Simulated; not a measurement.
One change: `CN[SiH](C)S` becomes `C[SiH](S)O[SiH3]`.

PBE0-D4/def2-TZVP geometries, multiplicity 1. Each molecule was computed in one conformer, which needn't be the lowest.

```
                            property  `CN[SiH](C)S`
 HOMO energy (B3LYP/def2-TZVPP) / eV          -6.61
   LUMO energy (PBE/def2-TZVPP) / eV          -0.32
HOMO–LUMO gap (PBE0/def2-TZVPP) / eV           7.41
  LUMO energy (PBE0/def2-TZVPP) / eV           0.59
  HOMO energy (PBE0/def2-TZVPP) / eV          -6.82
   HOMO energy (PBE/def2-TZVPP) / eV          -5.48
```

(1) What does the change do to each property? (An estimate is asked.)

## Answers

(1) The program gave:
```tsv
property	`C[SiH](S)O[SiH3]`	shift
HOMO energy (B3LYP/def2-TZVPP) / eV	-7.33	-0.72
LUMO energy (PBE/def2-TZVPP) / eV	-0.74	-0.42
HOMO–LUMO gap (PBE0/def2-TZVPP) / eV	7.70	0.29
LUMO energy (PBE0/def2-TZVPP) / eV	0.11	-0.48
HOMO energy (PBE0/def2-TZVPP) / eV	-7.59	-0.77
HOMO energy (PBE/def2-TZVPP) / eV	-6.35	-0.87
```

With PBE0 the HOMO falls by 0.77 eV and the LUMO falls by 0.48 eV, so the gap widens by about 0.29 eV. PBE moves the HOMO by -0.87 eV and ωB97M-V by -0.69 eV.

B3LYP here is the variant with VWN-RPA as its local correlation; programs differ in this.

Positive LUMOs are unbound, so they and the gaps depend on the basis.

Wall-clock times of runs on species here (13 to 14 atoms): PBE0-D4/def2-TZVPP single point (2 runs), 4.3 to 6.5 s each; B97M-V/def2-TZVPP single point, 13 s; PBE0-D4/def2-TZVP relaxation (2 runs), 41 s to 6.5 min each; PBE0-D4/def2-TZVP vibrational analysis, 4.4 min. They ran on 4 threads of Arm Neoverse V1. The hosts were shared, so the times are rough. The program was a development build.
